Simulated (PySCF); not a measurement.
Run record for `COC[B@@H-]1OC=CC=[O+]1`: PBE0/3-21G, damping 0.1 at the start, DIIS from the seventh cycle, energy threshold 1e-07 Eh, TDA, 6 singlets.

Method: TDA PBE0/3-21G, vertical, gas phase, core orbitals frozen in the response (PySCF 2.14.0, density-fitted response routines). Geometry: GFN2-xTB. The command runs a driver script over a list of jobs; the input below is this job's line of settings and its coordinates in Å.

Command:
```bash
OMP_NUM_THREADS=1 python probes_run.py task.json out
```

Input:
```
{"job": {"kind": "uv", "xc": "PBE0", "basis": "3-21G", "nstates": 6, "ntriplets": 0, "tda": true, "scf": {"damp": 0.1, "conv": 1e-07}}, "charge": 0, "multiplicity": 1}
C      2.339880     0.606310     0.841167
O      1.055438     0.259461     0.404711
C      1.040938    -0.273525    -0.919004
B     -0.503875    -0.610734    -1.346444
O     -1.279815     0.712394    -1.246023
C     -1.843802     1.017727    -0.159319
C     -2.023424     0.153936     0.913476
C     -1.632415    -1.164722     0.722200
O     -1.050388    -1.603204    -0.308288
H      3.009140    -0.264448     0.845539
H      2.239215     0.990191     1.855786
H      2.782750     1.380649     0.200260
H      1.489368     0.459230    -1.606710
H      1.674811    -1.172144    -0.951719
H     -0.649392    -1.063472    -2.427756
H     -2.261298     2.025612    -0.117670
H     -2.514825     0.469443     1.813891
H     -1.881066    -1.916387     1.474246
```

Output:
```
damping 0.10 in the first 6 cycles
final grid: 149224 points
cycle   1  E = -443.3874590901  dE =  1.407e+00  |g| = 8.068e-01  |ddm| = 4.211e+00
cycle   2  E = -443.2612571498  dE =  1.262e-01  |g| = 1.176e+00  |ddm| = 1.863e+00
cycle   3  E = -443.0799978171  dE =  1.813e-01  |g| = 1.559e+00  |ddm| = 2.346e+00
cycle   4  E = -442.0972641029  dE =  9.827e-01  |g| = 2.644e+00  |ddm| = 3.926e+00
cycle   5  E = -441.3296741867  dE =  7.676e-01  |g| = 3.396e+00  |ddm| = 5.266e+00
cycle   6  E = -427.7827063698  dE =  1.355e+01  |g| = 6.638e+00  |ddm| = 2.454e+01
cycle   7  E = -394.5592730390  dE =  3.322e+01  |g| = 9.861e+00  |ddm| = 3.305e+01
cycle   8  E = -440.2660591933  dE = -4.571e+01  |g| = 2.997e+00  |ddm| = 2.244e+01
cycle   9  E = -436.1505969265  dE =  4.115e+00  |g| = 4.417e+00  |ddm| = 1.412e+01
cycle  10  E = -443.3457911472  dE = -7.195e+00  |g| = 8.099e-01  |ddm| = 1.340e+01
cycle  11  E = -443.3964343009  dE = -5.064e-02  |g| = 6.515e-01  |ddm| = 9.105e-01
cycle  12  E = -443.5130331842  dE = -1.166e-01  |g| = 2.044e-01  |ddm| = 6.917e-01
cycle  13  E = -443.5205786944  dE = -7.546e-03  |g| = 1.415e-01  |ddm| = 3.634e-01
cycle  14  E = -443.5248608740  dE = -4.282e-03  |g| = 3.500e-02  |ddm| = 1.585e-01
cycle  15  E = -443.5250288230  dE = -1.679e-04  |g| = 2.572e-02  |ddm| = 4.572e-02
cycle  16  E = -443.5251674745  dE = -1.387e-04  |g| = 4.728e-03  |ddm| = 2.694e-02
cycle  17  E = -443.5251723511  dE = -4.877e-06  |g| = 1.171e-03  |ddm| = 5.620e-03
cycle  18  E = -443.5251726590  dE = -3.079e-07  |g| = 2.857e-04  |ddm| = 1.333e-03
cycle  19  E = -443.5251726783  dE = -1.932e-08  |g| = 7.875e-05  |ddm| = 4.157e-04
converged SCF energy = -443.5251726783

Static polarisability (au): isotropic 65.137, principal 52.749 68.029 74.632

Singlet excitations
state   eV       nm        f      main configurations
  1   3.4077    363.8   0.01610   H->L 0.99
  2   3.6935    335.7   0.02495   H-1->L 0.92
  3   5.0313    246.4   0.00183   H-4->L 0.99
  4   5.1863    239.1   0.01103   H-2->L 0.89, H-3->L 0.09
  5   6.4279    192.9   0.18677   H-3->L 0.70, H-5->L 0.14
  6   6.6158    187.4   0.03771   H-5->L 0.78, H-3->L 0.12
```

H and L stand for HOMO and LUMO; the number after each pair is its weight.

Problem. Which computed singlet has the largest oscillator strength, and what do all of them sum to?

Solution. State 5 at 6.43 eV (193 nm), f = 0.187; the 6 states sum to 0.278.

Problem. Give the mean polarisability as a volume in Å³, and the ratio of the largest to the smallest principal value.

Solution. 65.137 au × 0.148185 = 9.65 Å³; 74.632/52.749 = 1.41.

In short: SCF converged in 19 cycles with 99 basis and 843 fitting functions; HOMO -6.38 eV, LUMO -1.92 eV; lowest singlet 3.41 eV; mean polarisability 65.1 au.

Rough CPU time on one thread of a shared machine: about 40 s.

Conformer computed: `[CH3:1][O:2][CH2:3][B@@H-:4]1[O:5][CH:6]=[CH:7][CH:8]=[O+:9]1`: C1–O2–C3–B4 -179°, O2–C3–B4–O5 59°.

One conformer stands for the species.

Run time: the PySCF run behind this (18 atoms in its input) took 43 s on one thread (processor not recorded).
